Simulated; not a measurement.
# What each rung costs, and what it gives

Saddle point of C₂H₇AlO, singlet (C₂H₇AlO ([CH3][CH2][AlH][OH]) → AlHO ([O][AlH]) + C₂H₆ (CC); bonds formed: C2–H5; bonds broken: Al1–C2, O4–H5), PBE0-D4/def2-TZVP structure:

```xyz
11
angstrom
Al -0.1029 -0.5752 1.6553
C -0.0976 0.6955 -0.0966
C 0.0331 -0.2596 -1.2793
O 1.3654 0.0044 2.0707
H 0.8298 0.5739 0.8464
H -1.3853 -1.4782 1.7635
H -1.1541 0.8987 0.1495
H 0.2961 1.6867 -0.3388
H 1.0849 -0.4261 -1.5197
H -0.4616 0.1224 -2.1755
H -0.4077 -1.2428 -1.0756
```

Barriers are electronic and count from the start structure reached by relaxing down the imaginary mode.

Program: an electronic-structure code. Basis: as named in each row. Cores are frozen in the correlated methods. B3LYP uses VWN-RPA correlation. Extrapolation: Hartree–Fock as exp(−7.88 √X), correlation as X^−2.97.

Times are rough, for one single point on 4 threads of a shared host (AMD EPYC).

The estimate by CCSD(T) at an estimated basis limit (MP2 extrapolated from triple and quadruple zeta, plus CCSD(T) − MP2 in triple zeta) is 2.840 eV.

```
      method       basis  time (s)  barrier (eV)  method less estimate
          HF      STO-3G   under 1         5.964                 3.124
      PBE-D4      STO-3G   under 1         3.290                 0.450
       SPW92    def2-SVP   under 1         2.286                -0.554
      PBE-D4    def2-SVP   under 1         2.431                -0.409
    B3LYP-D4       6-31G   under 1         3.056                 0.216
     PBE0-D4    def2-SVP         1         2.776                -0.064
       SPW92  def2-TZVPP         2         2.291                -0.549
     BLYP-D4  def2-TZVPP         2         2.538                -0.302
      PBE-D4  def2-TZVPP         2         2.436                -0.404
    BHLYP-D4  def2-TZVPP         3         3.115                 0.275
     wB97M-V    def2-SVP         3         2.892                 0.052
    B3LYP-D4  def2-TZVPP         3         2.778                -0.062
     PBE0-D4  def2-TZVPP         3         2.739                -0.100
CAM-B3LYP-D4  def2-TZVPP         3         2.873                 0.034
   r2SCAN-D4  def2-TZVPP         4         2.616                -0.224
     CCSD(T)    def2-SVP         4         2.976                 0.136
  r2SCAN0-D4  def2-TZVPP         4         2.841                 0.001
    PBE-QIDH  def2-TZVPP         6         2.856                 0.016
     wB97X-V  def2-TZVPP         6         2.884                 0.044
      B2PLYP  def2-TZVPP         6         2.776                -0.064
  RPA on PBE  def2-TZVPP         6         2.790                -0.050
      B97M-V  def2-TZVPP         8         2.807                -0.033
     wB97M-V  def2-TZVPP         8         2.848                 0.008
         MP2  def2-QZVPP        25         2.717                -0.123
     CCSD(T)  def2-TZVPP        74         2.856                 0.016
```

All methods are single points on the PBE0-D4 structures.

T1 diagnostic: at most 0.023.

Labels in which every atom is bracketed show which atoms are joined, not bond orders.
